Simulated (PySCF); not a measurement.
Computed at ωB97X-D3(BJ)/ma-def2-TZVP // PBE0-D3(BJ)/ma-def2-SVP with PySCF (density fitting, grid level 2). The prefix ma- adds one diffuse s and one diffuse p function on all atoms but H. ωB97X-D3(BJ) is ωB97X-V with D3(BJ) in place of VV10. Zero-point energies come from unscaled PBE0-D3(BJ)/ma-def2-SVP harmonic frequencies.

Task: Rank by ionisation energy (adiabatic, 0 K with zero-point energy, eV), lowest first.
A. `CCC(=O)O` (C3H6O2)
B. methyl bromide, `CBr` (CH3Br)
C. 3-methylbut-1-yne, `C#CC(C)C` (C5H8)
D. `CC#CC=O` (C4H4O)
E. `[F][Al]([F])[F]` (AlF3)
F. `C1CSSC1` (C3H6S2)

Result: F (7.71), C (9.81), D (10.03), A (10.39), B (10.59), E (14.28).

Others at the same level:
| molecule | ionisation energy (adiabatic, 0 K with zero-point energy, eV) |
| --- | --- |
| `C[C@H]1CS1` (C3H6S) | 8.82 |
| 1,3,5-triazine, `c1ncncn1` (C3H3N3) | 10.12 |
| 2-chloroacrylonitrile, `C=C(Cl)C#N` (C3H2ClN) | 10.41 |
| propiolic acid, `C#CC(=O)O` (C3H2O2) | 10.70 |
| carbon monosulfide, `[C-]#[S+]` (CS) | 11.55 |
| selenium dioxide, `O=[Se]=O` (O2Se) | 11.71 |

Notes. 1,3,5-triazine: N2 and N6 are equivalent in the parent, but the relaxed radical cation is symmetry-broken (D3h to C2v), as a Jahn-Teller-type distortion or an artefact of the method; its spin populations, distances and adiabatic value belong to that structure; selenium dioxide: O1 and O3 are equivalent in the parent, but the relaxed radical cation is symmetry-broken (C2v to Cs), which is often an artefact of the method; its spin populations, distances and adiabatic value belong to that structure; aluminum fluoride: F1 and F4 are equivalent in the parent, but the relaxed radical cation is symmetry-broken (D3h to C2v), as a Jahn-Teller-type distortion or an artefact of the method; its spin populations, distances and adiabatic value belong to that structure.

Timing: 12 timed runs behind this (inputs of 2 to 13 atoms) took 22 s to 27 min of wall time each (median 8.4 min), on one thread of various AMD EPYC, Arm Neoverse and Intel Xeon processors. The hosts were shared with other jobs, which can slow a run.
